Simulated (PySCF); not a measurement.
Compound: C4H13GeP.
Numbering: `[CH3:1][CH2:2][CH2:3][CH2:4][GeH2:5][PH2:6]` (hydrogens: H7, H8, H9 on C1; H10, H11 on C2; H12, H13 on C3; H14, H15 on C4; H16, H17 on Ge5; H18, H19 on P6)

A PySCF run (density fitting, gas phase, GFN2-xTB geometry) gave HOMO -7.47 eV, LUMO 0.51 eV, dipole 1.09 D.

Question: Which of these levels was it?
A. PBE0/pcSseg-1
B. PBE0/6-31G
C. PBE/6-31G*
D. PBE0/def2-SVPD

Answer: A. It is PBE0/pcSseg-1. All candidates on this geometry:

```
                          level and settings           kind  basis functions  SCF cycles      E (Eh)  HOMO (eV)  LUMO (eV)  dipole (D)
                                  PBE/6-31G*            GGA              132          12  -2577.5766      -6.17      -0.19        1.20
                              PBE0/def2-SVPD  global hybrid              246          11  -2577.5507      -7.43       0.15        0.98
PBE0/6-31G, grid level 4, level shift 0.1 Eh  global hybrid              102           9  -2577.5686      -7.23       0.60        1.56
                               PBE0/pcSseg-1  global hybrid              198          11  -2577.7630      -7.47       0.51        1.09
```

The nearest other candidate, by the summed differences of HOMO and LUMO, is PBE0/6-31G: its HOMO differs by +0.24 eV and its LUMO by +0.09 eV. Cycle counts include a coarse-grid stage where the run had one. All basis functions are spherical, in the Pople sets too.

Conformer computed: `[CH3:1][CH2:2][CH2:3][CH2:4][GeH2:5][PH2:6]`: C1–C2–C3–C4 179°, C2–C3–C4–Ge5 179°, C3–C4–Ge5–P6 -60°, H–P6–Ge5–C4 77°, H–P6–Ge5–C4 169°.

Wall times with 19 atoms in the input: PBE/6-31G* indirect spin-spin coupling, 27 s; PBE0/6-31G indirect spin-spin coupling, 35 s; PBE0/pcSseg-1 NMR shielding, 35 s; TDDFT PBE0/def2-SVPD, 49 s. They ran on one thread of Intel Xeon Platinum 8488C. This isn't a like-for-like benchmark. The hosts were shared, so the times are rough.
